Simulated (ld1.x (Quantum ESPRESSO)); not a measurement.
**F (Z = 9): ultrasoft pseudisation with PBEsol, scalar-relativistic reference atom.**

The input file (ld1.x (Quantum ESPRESSO) 7.5):

```
&input
   title='F', zed=9., rel=1, dft='PBESOL', iswitch=3,
   config='[He] 2s2 2p5',
   nld=2, rlderiv=2.25, eminld=-4.0, emaxld=5.0, deld=0.02
 /
 &inputp
   pseudotype=3, tm=.true., lloc=-1, rcloc=0.65,
   nlcc=.false.,
   which_augfun='PSQ', rmatch_augfun=0.70,
   file_pseudopw='F.UPF', file_wfcaegen='ae.wfc', file_wfcncgen='nc.wfc', file_beta='beta', file_chi='chi', file_wfcusgen='us.wfc'
 /
4
2S  1  0   2.00   0.00  0.65  0.80  0.0
2S  1  0   0.00  -1.20  0.65  0.80  0.0
2P  2  1   5.00   0.00  1.70  2.05  0.0
2P  2  1   0.00   0.75  1.70  2.05  0.0
 &test
   configts(1)='2s2 2p5'
 /
```

Command:

```bash
ld1.x < F.in > F.out
```

Resulting log (shortened: banner, matrices, multipoles, cross overlaps and the repeated all-electron block are left out):

```
Program LD1 v.7.5
     --------------------------- All-electron run ----------------------------

     F
     scalar relativistic calculation

     atomic number is  9.00
     dft =PBESOL   lsd =0 sic =0 latt =0  beta=0.20 tr2=1.0E-14
     Exchange-correlation= PBESOL
                           (   1   4  10   8   0   0   0)
     mesh =1105 r(mesh) =  99.76081 a.u. xmin = -7.00 dx = 0.01250
     1 Ry =  13.60569312 eV, c = 137.03599908

     n l     nl                  e(Ry)          e(Ha)          e(eV)
     1 0     1S 1( 2.00)       -48.5945       -24.2973      -661.1624
     2 0     2S 1( 2.00)        -2.1844        -1.0922       -29.7204
     2 1     2P 1( 5.00)        -0.8123        -0.4061       -11.0517

     final scf error:  4.9E-15 reached in  22 iterations

     Etot =    -198.896219 Ry,     -99.448109 Ha,   -2706.120913 eV

     Ekin =     198.653027 Ry,      99.326514 Ha,    2702.812129 eV
     Encl =    -476.966171 Ry,    -238.483086 Ha,   -6489.455357 eV
     Eh   =      99.223089 Ry,      49.611545 Ha,    1349.998902 eV
     Exc  =     -19.806164 Ry,      -9.903082 Ha,    -269.476588 eV

     normalization and overlap integrals

     s(1S/1S) =  1.000000  <r> =   0.1767  <r2> =    0.0421  r(max) =   0.1139
     s(2S/2S) =  1.000000  <r> =   1.0060  <r2> =    1.2343  r(max) =   0.7617
     s(2P/2P) =  1.000000  <r> =   1.1047  <r2> =    1.6352  r(max) =   0.7066

     ------------------------ End of All-electron run ------------------------

     --------------------- Generating US pseudopotential ---------------------

      Generating local potential from pseudized AE potential:
      Matching radius rcloc =   0.6500

      Local pseudo, rcloc= 0.656 Estimated cut-off energy=    56.01 Ry
      Wfc-us  2S rcutus= 0.801  Estimated cut-off energy=    69.95 Ry
      Wfc-us  2S rcutus= 0.801  Estimated cut-off energy=    71.78 Ry
      Wfc-us  2P rcutus= 2.070  Estimated cut-off energy=    19.11 Ry
      Wfc-us  2P rcutus= 2.070  Estimated cut-off energy=    37.93 Ry

     Q pseudized with Bessel functions
     Expected ecutrho=     535.6496 due to l1=  1   l2=  1

     ------------------- End of pseudopotential generation -------------------

     Computing logarithmic derivative in   2.24576
     Computing logarithmic derivative in   2.24576
     Computing the partial wave expansion
     R is outside the sphere for l=    0 j= 0.00
     R is outside the sphere for l=    0 j= 0.00
     R is outside the sphere for l=    1 j= 0.00
     R is outside the sphere for l=    1 j= 0.00

     ---------------------- Testing the pseudopotential ----------------------

     F
     scalar relativistic calculation

     atomic number is  9.00   valence charge is  7.00
     dft =PBESOL   lsd =0 sic =0 latt =0  beta=0.20 tr2=1.0E-14
     mesh =1105 r(mesh) =  99.76081 xmin = -7.00 dx = 0.01250

     n l     nl             e AE (Ry)        e PS (Ry)    De AE-PS (Ry)
     1 0     2S   1( 2.00)       -2.18441       -2.18445        0.00004
     2 1     2P   1( 5.00)       -0.81228       -0.81228        0.00000

     eps = 7.0E-15  iter =  4

     Etot =    -198.896219 Ry,     -99.448109 Ha,   -2706.120913 eV
     Etotps =   -48.134715 Ry,     -24.067358 Ha,    -654.906164 eV

     Ekin =      10.297178 Ry,       5.148589 Ha,     140.100250 eV
     Encl =    -118.533154 Ry,     -59.266577 Ha,   -1612.725714 eV
     Ehrt =      42.395748 Ry,      21.197874 Ha,     576.823535 eV
     Ecxc =      -8.810000 Ry,      -4.405000 Ha,    -119.866157 eV
     Epseu=      26.515512 Ry,      13.257756 Ha,     360.761922 eV

     ---------------------- End of pseudopotential test ----------------------
```

The ghost test of this file was not conclusive. Its overlap operator is not positive definite in a basis up to 400 Ry (lowest eigenvalue p -4.61), so the file is unfit for use: the generalised eigenproblem breaks down once the basis is large enough, and its test numbers describe a broken file.

Generation and configuration tests took about 1.8 s on one core of a shared server CPU.

Transferability test of the new file with ld1.x, input:

```
&input
   title='F', zed=9., rel=1, dft='PBESOL', iswitch=2,
   config='[He] 2s2 2p5'
 /
 &test
   file_pseudo='F.UPF', nconf=8,
   configts(1)='2s2 2p5',
   configts(2)='2s2 2p4',
   configts(3)='2s2 2p3',
   configts(4)='2s2 2p2',
   configts(5)='2s1 2p6',
   configts(6)='2s1 2p5',
   configts(7)='2s2 2p4.5',
   configts(8)='2s2 2p1'
 /
```

```bash
ld1.x < F.test.in > F.test.out
```

Pseudopotential blocks of its output, shortened (energy terms left out; the distinct warnings before each block abridged to one line each):

```
     ---------------------- Testing the pseudopotential ----------------------

     n l     nl             e AE (Ry)        e PS (Ry)    De AE-PS (Ry)
     1 0     2S   1( 2.00)       -2.18441       -2.18445        0.00004
     2 1     2P   1( 5.00)       -0.81228       -0.81228        0.00000

     eps = 1.4E-15  iter =  5

     Etot =    -198.896219 Ry,     -99.448109 Ha,   -2706.120914 eV
     Etotps =   -48.134714 Ry,     -24.067357 Ha,    -654.906152 eV

     ---------------------- End of pseudopotential test ----------------------

          BEWARE! Errors in PS-KS equations
     Warning: n=1, l=0 expected 0 nodes, found 1
     Warning: n=2, l=1 expected 0 nodes, found 2
     ---------------------- Testing the pseudopotential ----------------------

     n l     nl             e AE (Ry)        e PS (Ry)    De AE-PS (Ry)
     1 0     2S   1( 2.00)       -3.46782       -4.67776        1.20994  !
     2 1     2P   1( 4.00)       -2.07413       -2.07413        0.00000

     eps = 1.5E-26  iter =  6

     Etot =    -197.476466 Ry,     -98.738233 Ha,   -2686.804198 eV
     Etotps =   -17.652051 Ry,      -8.826026 Ha,    -240.168390 eV
     dEtot_ae =       1.419752 Ry
     dEtot_ps =      30.482663 Ry,   Delta E=     -29.062911 Ry

     ---------------------- End of pseudopotential test ----------------------

          BEWARE! Errors in PS-KS equations
     ---------------------- Testing the pseudopotential ----------------------

     n l     nl             e AE (Ry)        e PS (Ry)    De AE-PS (Ry)
     1 0     2S   1( 2.00)       -4.97983       -6.27601        1.29618  !
     2 1     2P   1( 3.00)       -3.59242       -3.59242        0.00000

     eps = 1.4E-25  iter =  6

     Etot =    -194.663071 Ry,     -97.331535 Ha,   -2648.526005 eV
     Etotps =   -23.329260 Ry,     -11.664630 Ha,    -317.410753 eV
     dEtot_ae =       4.233148 Ry
     dEtot_ps =      24.805454 Ry,   Delta E=     -20.572307 Ry

     ---------------------- End of pseudopotential test ----------------------

          Warning: convergence not achieved
     ---------------------- Testing the pseudopotential ----------------------

     n l     nl             e AE (Ry)        e PS (Ry)    De AE-PS (Ry)
     1 0     2S   1( 2.00)       -6.68351      -10.53876        3.85525  !
     2 1     2P   1( 2.00)       -5.33500       -5.04843       -0.28657  !

     eps = 7.4E-14  iter =201

     Etot =    -190.217225 Ry,     -95.108612 Ha,   -2588.037187 eV
     Etotps =   -34.963197 Ry,     -17.481598 Ha,    -475.698527 eV
     dEtot_ae =       8.678994 Ry
     dEtot_ps =      13.171518 Ry,   Delta E=      -4.492524 Ry

     ---------------------- End of pseudopotential test ----------------------

          ---------------------- Testing the pseudopotential ----------------------

     n l     nl             e AE (Ry)        e PS (Ry)    De AE-PS (Ry)
     1 0     2S   1( 1.00)       -2.22012       -2.21895       -0.00117
     2 1     2P   1( 6.00)       -0.84401       -0.84298       -0.00104

     eps = 8.3E-15  iter = 15

     Etot =    -197.522087 Ry,     -98.761043 Ha,   -2687.424895 eV
     Etotps =   -46.760625 Ry,     -23.380313 Ha,    -636.210715 eV
     dEtot_ae =       1.374132 Ry
     dEtot_ps =       1.374089 Ry,   Delta E=       0.000043 Ry

     ---------------------- End of pseudopotential test ----------------------

          BEWARE! Errors in PS-KS equations
     ---------------------- Testing the pseudopotential ----------------------

     n l     nl             e AE (Ry)        e PS (Ry)    De AE-PS (Ry)
     1 0     2S   1( 1.00)       -3.48092       -4.72077        1.23985  !
     2 1     2P   1( 5.00)       -2.08348       -2.08348        0.00000

     eps = 8.1E-29  iter =  6

     Etot =    -196.080875 Ry,     -98.040438 Ha,   -2667.816217 eV
     Etotps =   -15.138180 Ry,      -7.569090 Ha,    -205.965430 eV
     dEtot_ae =       2.815343 Ry
     dEtot_ps =      32.996534 Ry,   Delta E=     -30.181191 Ry

     ---------------------- End of pseudopotential test ----------------------
```

The test run then stopped with an error in chargeps: “negative rho”.
